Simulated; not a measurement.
Geometry (Å), basis aug-cc-pVQZ:
```xyz
3

F     -1.02013    -0.25280     0.03048
C     -0.03126     0.59607     0.00107
F      1.04097    -0.14458    -0.03119
```

Output of a run of the program:

```
WARN dft: RAYON_NUM_THREADS=1 ignored (pool sized by the plan → 1); use --threads N
Functional definition: HF
integrals: 0.09 GiB planned
837 factors; their error is unknown
mean field: 0.90 GiB planned
mean field evaluation 1: about -6438.9418 eV, gradient 2.0e1 eV
mean field evaluation 2: about -6440.6781 eV, gradient 1.0e1 eV
mean field evaluation 4: about -6441.2625 eV, gradient 1.6e0 eV
mean field evaluation 8: about -6441.3085 eV, gradient 6.4e-2 eV
mean field evaluation 16: about -6441.3442 eV, gradient 1.5e-5 eV
mean field -6441.34415826 eV, -236.7150317163 hartree, gradient 1.5e-5 eV, S^2 2.006944; 0 other end points of the search recorded, 0 dependent functions left out
reference -6441.34415826 eV, -236.7150317163 hartree; 13, 11 occupied and 227, 229 virtual orbitals, 837 factors
Total energy: -6441.34415826 eV, -236.7150317163 hartree
```

Problem. Write an input that produces this run.

Solution. This is not unique; one that fits is 
Input:
```yaml
crystal:
  periodic: [false, false, false]
  atoms:
    - {symbol: F, position_ang: [-1.02012856, -0.25279695, 0.03047619]}
    - {symbol: C, position_ang: [-0.03126398, 0.59606588, 0.00107136]}
    - {symbol: F, position_ang: [1.04097121, -0.14458031, -0.03119043]}
basis:
  gaussian:
    orbitals: aug-cc-pVQZ
hamiltonian:
  xc: hf
magnetization: {spin_polarized: true, initial_magnetization: 2}
```
